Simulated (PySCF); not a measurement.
**Electron correlation in Rn²⁺ (radon, charge +2)**

[Xe] 4f14 5d10 6s2 6p4, high-spin 3P determinant. Computed with PySCF 2.14 in aug-cc-pwCVTZ-DK3, with the spin-free X2C one-electron Hamiltonian (Gaussian nucleus). Frozen: [Xe] 4f14 5d10; 6 electrons correlated.

```
  level  correlation energy (mhartree)
   CCSD                         -96.87
    (T)                          -2.25
CCSD(T)                         -99.12
```

Diagnostics: T1 = 0.0055, D1 = 0.0145, largest double amplitude 0.028.

Question: Is a single reference adequate?

Answer: Yes, within this model without spin-orbit coupling: T1 lies below 0.03 and no double amplitude reaches 0.07.

Spin-orbit coupling is strong in this species, so the high-spin LS determinant is a model state.
